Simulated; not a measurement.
Polarisabilities and homonuclear dispersion coefficients (atomic units). Method: scalar-relativistic Kohn-Sham, PBE, spin-unpolarised, spherical densities, finite nucleus; Fermi nuclear charge, rms radius of each element as measured or else 0.836 A^(1/3) + 0.57 fm; computed with a radial shooting solver on a logarithmic mesh with Libxc functionals. Response by self-consistent Sternheimer equations with the Hartree and adiabatic LDA kernel, the relativistic mass of each level held fixed and spin-orbit coupling left out. For heavy and open-shell atoms this level of theory can miss by tens of per cent. "Uncoupled" leaves out the induced potential. Quadrupole and octupole values are given only where no p, d or f shell is open.

species      configuration  alpha1 (bohr^3)  alpha1, uncoupled  alpha2 (bohr^5)  alpha3 (bohr^7)        C6        C8  recommended alpha1
Cm        [Rn] 5f7 6d1 7s2            145.1              287.4                -                -      2101         -          144 +/- 25
Zr            [Kr] 4d2 5s2            114.5              237.5                -                -      1574         -          112 +/- 13
S3+           [Ne] 3s2 3p1            5.235              8.866                -                -     13.85         -                   -
Be3+                   1s1          0.01953            0.01970         0.004556         0.002731  0.001836  0.002433                   -
Ba+               [Xe] 6s1            114.2              159.7             5276            38410      1198    125700                   -
He                    [He]            1.593              1.731            3.416            17.69     1.743     19.87   1.38375 +/- 2e-05
Ru            [Kr] 4d7 5s1            63.51              109.1                -                -     602.0         -           72 +/- 10
Br+      [Ar] 3d10 4s2 4p4            12.80              19.81                -                -     79.92         -                   -

Recommended values: Schwerdtfeger and Nagle, table of static dipole polarisabilities (2023 update), measured or computed.

Beside tabulated values, note that spin-unpolarised runs miss the spin-polarisation part of the exchange energy of open shells.

Timing: 8 timed runs behind this took 0.11 to 7.4 s of wall time each (median 1.1 s), on one thread (processor not recorded).
